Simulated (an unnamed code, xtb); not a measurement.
**Ranking isomers of C5H7BrF2**

7 gas-phase structures of C5H7BrF2, from a drawn sample of its isomers (lower ones may exist). Each was relaxed with GFN2-xTB; where two conformers were screened, the lower at r2SCAN-D4/def2-SVP is listed:

A. `C/C(=C/Br)CC(F)F`, a singlet
B. `FC[C@@H]1C[C@H]1[C@@H](F)Br`, a singlet
C. `C/C(=C\C(F)F)CBr`, a singlet
D. `FC1(F)CCC[C@@H]1Br`, a singlet
E. `C[C@@]1(CF)C[C@]1(F)Br`, a singlet
F. `C/C(=C(/F)Br)[C@H](C)F`, a singlet
G. `C=C(CBr)CC(F)F`, a singlet

Task: Which do you expect lowest at r2SCAN-D4/def2-SVP, and how would the others follow?

Result: Calculated order at r2SCAN-D4/def2-SVP: D (0.0), A (17.9), G (20.5), C (21.9), F (26.2), B (31.1), E (34.9) kcal/mol.

Energies above the lowest of each column, in kcal/mol; the last columns are at PBE0-D3(BJ)/def2-SVP geometries and were run for some of them only (a dash: not run or not comparable):

| structure | GFN2-xTB | HF/STO-3G | r2SCAN-D4/def2-SVP | PBE0-D3(BJ)/def2-SVP | CCSD(T)/def2-SVP + ΔMP2/def2-TZVPP |
| --- | --- | --- | --- | --- | --- |
| D | 0.0 | 0.0 | 0.0 | 0.0 | 0.0 |
| A | 22.2 | 43.0 | 17.9 | 19.9 | 15.9 |
| G | 26.7 | 48.6 | 20.5 | – | – |
| C | 25.9 | 47.9 | 21.9 | – | – |
| F | 25.8 | 41.9 | 26.2 | – | – |
| B | 28.5 | 49.5 | 31.1 | – | – |
| E | 29.2 | 46.9 | 34.9 | – | – |

Every level run on D puts it lowest or level with the lowest. Some further structures that were screened fall inside this span and aren't listed. Flexible structures stand in one conformer each, not always the lowest. Frequencies (GFN2-xTB) were run for A, D alone. ΔMP2 is the change of the MP2 energy from the smaller to the larger basis.

Over these structures GFN2-xTB departs from r2SCAN-D4/def2-SVP by 3.4 kcal/mol on average once a common shift is removed. The r2SCAN-D4/def2-SVP energy: about 2.3 s on a shared host (unnamed code, xtb 6.7.1).

Hardware for the timed runs behind this: 4 threads of Arm Neoverse V2. The machines were shared, and the unnamed code was a development build.
